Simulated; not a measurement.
Results at the PBE0-D4/def2-TZVP geometry: HOMO–LUMO gap (B3LYP/def2-TZVPP) 6.55 eV; size of the dipole moment (PBE/def2-TZVPP) 1.25 D; HOMO energy (ωB97M-V/def2-TZVPP) -8.40 eV.

Each molecule was computed in one conformer, which needn't be the lowest.

Question: Which molecule gave them?
A. `BrI`
B. `[H]/N=C\C#C`
C. `CC/C=C\Cl`
D. `CC(C)CCSCCC(C)C`

Answer: D. The others give `BrI`: 3.62, 0.66, -9.78; `[H]/N=C\C#C`: 6.12, 2.17, -10.45; `CC/C=C\Cl`: 6.76, 1.47, -9.33.

B3LYP here is the variant with VWN-RPA as its local correlation; programs differ in this.

Wall-clock times of runs on species here: PBE0-D4/def2-TZVP vibrational analysis (3 runs), 6.5 s to 3.1 min each. They ran on 4 threads of Arm Neoverse V1 or Arm Neoverse V2. Shared hosts; development build.
